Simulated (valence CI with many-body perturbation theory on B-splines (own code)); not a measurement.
E1 line list for Bh92+

Method: valence CI with perturbative core correlation (CI+MBPT): five valence electrons over a frozen Dirac-Fock core [Ne], a basis of 9 s, 9 p, 8 d, 6 f, 3 g, 1 h functions for each j, with the one-electron correlation potential Σ1, the two-electron term Σ2, the three-electron term Σ3, Breit, model QED; selected CI, second order for the rest (own B-spline code, finite nucleus).

No measured spectrum was set against this ion. As an estimate, large intervals hold to a few tenths of a per cent, small ones and those within an open d or f shell to about a per cent. Among the levels kept, up to 620 cm⁻¹ of a level comes from second order outside the variational space, and about a tenth of that is noise between levels of different J, which matters for small intervals.

Lines 1 to 50 of 224 in falling wavelength, among levels below 3635.9 eV, chosen from the strongest by gf and those to the six lowest levels. Wavelengths and rates use the calculated energies. Electric multipoles are in the length gauge, E1 and E2 with the static RPA response of the core. Weak lines are less certain than strong ones. Lines between different terms over intervals too small for the method are left out, as are lines whose strength nearly cancels. The highest levels of a list are the least certain.

Levels are named by their leading jj configuration (3d3/2^4 stands for four electrons in 3d with j = 3/2), which in mixed levels can hold well under half, so a name can repeat and another be missing. Letters in brackets count levels of one name in rising energy.

| λ vac (nm) | Upper | Lower | A (s⁻¹) | S (a.u.) with core polarisation | S without |
| --- | --- | --- | --- | --- | --- |
| 5.657 | (3s 3p1/2^2 3p3/2 3d3/2) J=5/2 [a] | (3s^2 3p1/2 3p3/2 3d3/2) J=3/2 [c] | 3.56e+09 | 1.91e-03 | 1.94e-03 |
| 5.150 | (3s 3p1/2^2 3d3/2^2) J=5/2 | (3s^2 3p1/2 3d3/2^2) J=3/2 | 1.38e+10 | 5.58e-03 | 5.65e-03 |
| 4.763 | (3s 3p1/2^2 3p3/2 3d3/2) J=3/2 [b] | (3s^2 3p1/2 3p3/2 3d3/2) J=3/2 [c] | 7.70e+09 | 1.64e-03 | 1.66e-03 |
| 4.570 | (3s 3p1/2^2 3p3/2 3d3/2) J=7/2 | (3s^2 3p1/2 3p3/2 3d3/2) J=5/2 [b] | 2.29e+10 | 8.62e-03 | 8.72e-03 |
| 4.313 | (3s 3p1/2^2 3d3/2^2) J=1/2 | (3s^2 3p1/2 3d3/2^2) J=1/2 | 5.05e+10 | 4.00e-03 | 4.05e-03 |
| 4.280 | (3s 3p1/2^2 3p3/2 3d3/2) J=1/2 [b] | (3s^2 3p1/2 3p3/2 3d3/2) J=1/2 [c] | 2.03e+10 | 1.57e-03 | 1.59e-03 |
| 4.075 | (3s 3p1/2^2 3p3/2 3d5/2) J=9/2 | (3s^2 3p1/2 3p3/2 3d5/2) J=9/2 | 3.17e+10 | 1.06e-02 | 1.07e-02 |
| 4.069 | (3s 3p1/2^2 3p3/2 3d5/2) J=7/2 [a] | (3s^2 3p1/2 3p3/2 3d5/2) J=7/2 [b] | 2.00e+10 | 5.32e-03 | 5.38e-03 |
| 4.046 | (3s 3p1/2^2 3p3/2 3d3/2) J=5/2 [b] | (3s^2 3p1/2 3p3/2 3d3/2) J=3/2 [c] | 9.79e+09 | 1.92e-03 | 1.94e-03 |
| 4.033 | (3s 3p1/2^2 3p3/2^2) J=5/2 | (3s^2 3p1/2 3p3/2^2) J=5/2 | 2.59e+10 | 5.03e-03 | 5.09e-03 |
| 3.982 | (3s^2 3p1/2 3p3/2 3d3/2) J=3/2 [a] | (3s^2 3p1/2 3p3/2^2) J=1/2 | 6.35e+08 | 7.92e-05 | 7.99e-05 |
| 3.977 | (3s 3p1/2^2 3p3/2 3d5/2) J=7/2 [a] | (3s^2 3p1/2 3p3/2 3d5/2) J=5/2 [b] | 3.21e+10 | 7.97e-03 | 8.07e-03 |
| 3.947 | (3s 3p1/2^2 3d3/2^2) J=5/2 | (3s 3p1/2^2 3p3/2 3d3/2) J=5/2 [b] | 2.79e+10 | 5.08e-03 | 5.14e-03 |
| 3.898 | (3s 3p1/2^2 3p3/2 3d3/2) J=3/2 [a] | (3s^2 3p1/2 3p3/2 3d3/2) J=1/2 [b] | 1.54e+10 | 1.80e-03 | 1.82e-03 |
| 3.851 | (3s 3p1/2^2 3p3/2 3d3/2) J=1/2 [a] | (3s^2 3p1/2 3p3/2 3d3/2) J=3/2 [b] | 3.85e+10 | 2.17e-03 | 2.20e-03 |
| 3.847 | (3s 3p1/2^2 3p3/2 3d5/2) J=9/2 | (3s^2 3p1/2 3p3/2 3d5/2) J=7/2 [a] | 6.81e+10 | 1.91e-02 | 1.93e-02 |
| 3.836 | (3s 3p1/2^2 3p3/2^2) J=5/2 | (3s^2 3p1/2 3p3/2^2) J=3/2 | 4.90e+10 | 8.19e-03 | 8.29e-03 |
| 3.833 | (3s 3p1/2^2 3p3/2 3d5/2) J=7/2 [b] | (3s^2 3p1/2 3p3/2 3d5/2) J=7/2 [b] | 6.08e+09 | 1.35e-03 | 1.37e-03 |
| 3.827 | (3s 3p1/2^2 3p3/2 3d5/2) J=5/2 | (3s^2 3p1/2 3p3/2 3d5/2) J=5/2 [a] | 4.55e+10 | 7.55e-03 | 7.64e-03 |
| 3.821 | (3s^2 3p1/2 3p3/2 3d3/2) J=1/2 [a] | (3s^2 3p1/2 3p3/2^2) J=1/2 | 2.94e+10 | 1.62e-03 | 1.64e-03 |
| 3.801 | (3s 3p1/2^2 3p3/2 3d3/2) J=5/2 [a] | (3s^2 3p1/2 3p3/2 3d3/2) J=5/2 [a] | 4.49e+10 | 7.30e-03 | 7.38e-03 |
| 3.785 | (3s 3p1/2^2 3p3/2 3d3/2) J=7/2 | (3s^2 3p1/2 3p3/2 3d3/2) J=7/2 | 4.69e+10 | 1.00e-02 | 1.02e-02 |
| 3.773 | (3s 3p1/2^2 3p3/2 3d3/2) J=3/2 [a] | (3s^2 3p1/2 3p3/2 3d3/2) J=5/2 [a] | 3.64e+10 | 3.86e-03 | 3.91e-03 |
| 3.762 | (3s 3p1/2^2 3p3/2 3d5/2) J=5/2 | (3s^2 3p1/2 3p3/2 3d5/2) J=3/2 [a] | 6.45e+10 | 1.02e-02 | 1.03e-02 |
| 3.752 | (3s 3p1/2^2 3p3/2 3d5/2) J=7/2 [b] | (3s^2 3p1/2 3p3/2 3d5/2) J=5/2 [b] | 1.99e+10 | 4.14e-03 | 4.19e-03 |
| 3.740 | (3s 3p1/2^2 3p3/2 3d5/2) J=3/2 [b] | (3s^2 3p1/2 3p3/2 3d5/2) J=1/2 | 5.42e+10 | 5.59e-03 | 5.66e-03 |
| 3.734 | (3s 3p1/2^2 3p3/2 3d5/2) J=1/2 | (3s^2 3p1/2 3p3/2 3d5/2) J=3/2 [b] | 6.17e+10 | 3.17e-03 | 3.21e-03 |
| 3.732 | (3s 3p1/2^2 3p3/2 3d3/2) J=1/2 [a] | (3s^2 3p1/2 3p3/2 3d3/2) J=1/2 [a] | 6.43e+10 | 3.30e-03 | 3.34e-03 |
| 3.725 | (3s^2 3p1/2 3p3/2 3d3/2) J=1/2 [b] | (3s^2 3p1/2 3p3/2^2) J=1/2 | 7.81e+10 | 3.98e-03 | 4.03e-03 |
| 3.704 | (3s^2 3p1/2 3p3/2 3d3/2) J=3/2 [b] | (3s^2 3p1/2 3p3/2^2) J=1/2 | 8.06e+09 | 8.09e-04 | 8.16e-04 |
| 3.704 | (3s 3p1/2^2 3p3/2 3d5/2) J=3/2 [b] | (3s^2 3p1/2 3p3/2 3d5/2) J=3/2 [b] | 7.07e+10 | 7.09e-03 | 7.17e-03 |
| 3.683 | (3s^2 3p1/2 3d3/2 3d5/2) J=5/2 [a] | (3s^2 3p1/2 3p3/2 3d5/2) J=7/2 [b] | 1.50e+10 | 2.23e-03 | 2.25e-03 |
| 3.678 | (3s 3p1/2^2 3p3/2 3d3/2) J=5/2 [a] | (3s^2 3p1/2 3p3/2 3d3/2) J=3/2 [a] | 4.20e+10 | 6.19e-03 | 6.27e-03 |
| 3.674 | (3s^2 3p1/2 3p3/2 3d3/2) J=3/2 [a] | (3s^2 3p1/2 3p3/2^2) J=5/2 | 3.42e+10 | 3.35e-03 | 3.39e-03 |
| 3.663 | (3s^2 3p1/2 3d3/2 3d5/2) J=7/2 [a] | (3s^2 3p1/2 3p3/2 3d5/2) J=7/2 [b] | 2.16e+10 | 4.19e-03 | 4.24e-03 |
| 3.652 | (3s 3p1/2^2 3p3/2 3d3/2) J=3/2 [a] | (3s^2 3p1/2 3p3/2 3d3/2) J=3/2 [a] | 3.36e+10 | 3.23e-03 | 3.26e-03 |
| 3.646 | (3s 3p1/2^2 3p3/2 3d3/2) J=5/2 [b] | (3s^2 3p1/2 3p3/2 3d3/2) J=5/2 [b] | 4.05e+10 | 5.81e-03 | 5.87e-03 |
| 3.623 | (3s 3p1/2^2 3d3/2^2) J=3/2 | (3s^2 3p1/2 3d3/2^2) J=5/2 | 1.20e+11 | 1.12e-02 | 1.14e-02 |
| 3.619 | (3s 3p1/2^2 3p3/2 3d5/2) J=3/2 [a] | (3s^2 3p1/2 3p3/2 3d5/2) J=5/2 [a] | 8.32e+10 | 7.79e-03 | 7.88e-03 |
| 3.608 | (3s^2 3p1/2 3d3/2 3d5/2) J=5/2 [a] | (3s^2 3p1/2 3p3/2 3d5/2) J=5/2 [b] | 2.79e+10 | 3.87e-03 | 3.91e-03 |
| 3.597 | (3s 3p1/2^2 3p3/2 3d3/2) J=7/2 | (3s^2 3p1/2 3p3/2 3d3/2) J=5/2 [a] | 1.47e+10 | 2.71e-03 | 2.74e-03 |
| 3.594 | (3s 3p1/2^2 3p3/2 3d5/2) J=7/2 [a] | (3s^2 3p1/2 3p3/2 3d5/2) J=9/2 | 2.19e+10 | 4.01e-03 | 4.06e-03 |
| 3.589 | (3s^2 3p1/2 3d3/2 3d5/2) J=7/2 [a] | (3s^2 3p1/2 3p3/2 3d5/2) J=5/2 [b] | 1.56e+10 | 2.85e-03 | 2.88e-03 |
| 3.581 | (3s^2 3p1/2 3d3/2 3d5/2) J=1/2 | (3s^2 3p1/2 3p3/2 3d5/2) J=3/2 [b] | 4.07e+10 | 1.84e-03 | 1.86e-03 |
| 3.561 | (3s 3p1/2^2 3p3/2 3d5/2) J=3/2 [a] | (3s^2 3p1/2 3p3/2 3d5/2) J=3/2 [a] | 2.34e+10 | 2.09e-03 | 2.11e-03 |
| 3.560 | (3s^2 3p1/2 3p3/2 3d3/2) J=5/2 [a] | (3s^2 3p1/2 3p3/2^2) J=5/2 | 2.55e+10 | 3.40e-03 | 3.44e-03 |
| 3.531 | (3s^2 3p1/2 3d3/2^2) J=5/2 | (3s^2 3p1/2 3p3/2 3d3/2) J=7/2 | 8.67e+10 | 1.13e-02 | 1.14e-02 |
| 3.523 | (3s^2 3p1/2 3d3/2 3d5/2) J=5/2 [b] | (3s^2 3p1/2 3p3/2 3d5/2) J=7/2 [b] | 9.49e+10 | 1.23e-02 | 1.24e-02 |
| 3.509 | (3s^2 3p1/2 3p3/2 3d3/2) J=3/2 [a] | (3s^2 3p1/2 3p3/2^2) J=3/2 | 4.26e+10 | 3.63e-03 | 3.67e-03 |
| 3.494 | (3s 3p1/2^2 3p3/2 3d3/2) J=3/2 [b] | (3s^2 3p1/2 3p3/2 3d3/2) J=3/2 [b] | 5.43e+10 | 4.57e-03 | 4.62e-03 |

Cost: the run behind this took 2.8 min of wall time on one thread of Arm Neoverse V1. The host was shared, so the time is rough.
